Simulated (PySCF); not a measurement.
Isomers of C8H15P, mass 142.091 u with the commonest isotopes. The calculation used PBE0/pcSseg-1 in PySCF (dipole) on a GFN2-xTB geometry, gas phase. One conformer each, none proved a minimum here; rigid rotors.

Question: Order these by rotational constant B, smallest first.
A. `[CH3:1][C:2]([CH3:3])([CH3:4])[P:5]1[CH2:6][CH:7]=[CH:8][CH2:9]1` with C2–P5–C6–C7 88°, P5–C6–C7–C8 11°, C7–C8–C9–P5 -11°, C2–P5–C9–C8 -88°
B. `[CH3:1][CH:2]1[CH2:3][P:4]([CH:5]2[CH2:6][CH2:7][CH2:8]2)[CH2:9]1` with C3–P4–C5–C6 169°, C1–C2–C3–P4 -135°, C2–C3–P4–C5 -85°, P4–C5–C6–C7 100°, C5–C6–C7–C8 13°
C. `[CH3:1][CH2:2][CH2:3][P:4]1[CH2:5][CH:6]=[C:7]([CH3:8])[CH2:9]1` with C1–C2–C3–P4 -178°, C2–C3–P4–C5 -174°, C3–P4–C5–C6 81°, P4–C5–C6–C7 14°, C6–C7–C9–P4 -14°, C3–P4–C9–C7 -79°

Answer: B (757.2 MHz), C (842.7 MHz), A (1114 MHz).

Question: Order these by rotational constant A, smallest first.
A. `[CH3:1][CH2:2][CH2:3][P:4]1[CH2:5][CH:6]=[C:7]([CH3:8])[CH2:9]1` with C1–C2–C3–P4 -178°, C2–C3–P4–C5 -174°, C3–P4–C5–C6 81°, P4–C5–C6–C7 14°, C6–C7–C9–P4 -14°, C3–P4–C9–C7 -79°
B. `[CH3:1][C:2]([CH3:3])([CH3:4])[P:5]1[CH2:6][CH:7]=[CH:8][CH2:9]1` with C2–P5–C6–C7 88°, P5–C6–C7–C8 11°, C7–C8–C9–P5 -11°, C2–P5–C9–C8 -88°
C. `[CH3:1][CH:2]1[CH2:3][P:4]([CH:5]2[CH2:6][CH2:7][CH2:8]2)[CH2:9]1` with C3–P4–C5–C6 169°, C1–C2–C3–P4 -135°, C2–C3–P4–C5 -85°, P4–C5–C6–C7 100°, C5–C6–C7–C8 13°

Answer: A (2056 MHz), B (2208 MHz), C (3618 MHz).

Question: Order these by radius of gyration √(Σ m r²/M), smallest first.
A. `[CH3:1][C:2]([CH3:3])([CH3:4])[P:5]1[CH2:6][CH:7]=[CH:8][CH2:9]1` with C2–P5–C6–C7 88°, P5–C6–C7–C8 11°, C7–C8–C9–P5 -11°, C2–P5–C9–C8 -88°
B. `[CH3:1][CH2:2][CH2:3][P:4]1[CH2:5][CH:6]=[C:7]([CH3:8])[CH2:9]1` with C1–C2–C3–P4 -178°, C2–C3–P4–C5 -174°, C3–P4–C5–C6 81°, P4–C5–C6–C7 14°, C6–C7–C9–P4 -14°, C3–P4–C9–C7 -79°
C. `[CH3:1][CH:2]1[CH2:3][P:4]([CH:5]2[CH2:6][CH2:7][CH2:8]2)[CH2:9]1` with C3–P4–C5–C6 169°, C1–C2–C3–P4 -135°, C2–C3–P4–C5 -85°, P4–C5–C6–C7 100°, C5–C6–C7–C8 13°

Answer: A (2.020 Å), C (2.303 Å), B (2.332 Å).

```
          SMILES  point group  Ia (u·Å²)  Ib (u·Å²)  Ic (u·Å²)      κ  μa (D)  μb (D)  μc (D)
 CC1CP(C2CCC2)C1           Cs     139.70     667.45     699.59  -0.98    0.40    0.00    1.39
  CCCP1CC=C(C)C1           C1     245.84     599.74     699.83  -0.82    0.44    1.14    0.72
CC(C)(C)P1CC=CC1           Cs     228.87     453.85     476.75  -0.91    0.14    0.00    1.20
```

Cost: 3 timed runs behind this (PBE0/pcSseg-1 NMR shielding; inputs of 24 atoms) took 56 s to 2.2 min of wall time each, on one thread of Arm Neoverse N1 (where recorded). Some hosts were shared with other jobs, which can slow a run.
